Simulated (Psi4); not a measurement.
C2Cl2O2Pt, triplet, at a GFN2-xTB geometry (such geometries of metal compounds can be far from the true shape) (the multiplicity is a formal guess) (core potentials on Pt). Base run: Psi4 with HF/def2-SVP.

The Psi4 input:
```
memory 2 GB

molecule {
0 3
Pt    0.15916785   -0.04136795    0.24333442
Cl    1.04635049   -0.39351998   -1.99947113
Cl   -2.16722354    0.68483650    0.28589021
O     1.12314402    2.85577574    0.23180675
C     0.83665495    1.76480619    0.34373664
O    -0.69121357   -2.96803509    0.42852475
C    -0.30593730   -1.90274047    0.46761986
}

set {
  basis def2-svp
  reference uhf
}

energy('scf')
print_variables()
```

The base run was repeated with changes; each row names its change, and settings that it needs were set with it.

```tsv
change	basis functions	E (Eh)	dipole (D)	core-seconds (rough)
base	124	-1262.43233	5.29	8
basis = def2-SV(P)	117	-1262.42177	5.26	8
basis = def2-SVPD	175	-1262.46777	5.39	10
basis = def2-TZVP	[?]	[?]	5.39	20
basis = def2-TZVPP	264	-1263.05002	5.37	30
basis = def2-TZVPD	289	-1263.04998	5.25	30
```

Some entries are withheld; supply them.


- basis = def2-TZVP, basis functions: 238
- basis = def2-TZVP, E (Eh): -1263.04660

Totals compare only among sets that treat the same electrons; sets with core potentials leave the core out.

Open shells are given as the SCF converged; they aren't shown to be the lowest states, and a large step between rows can be another state.
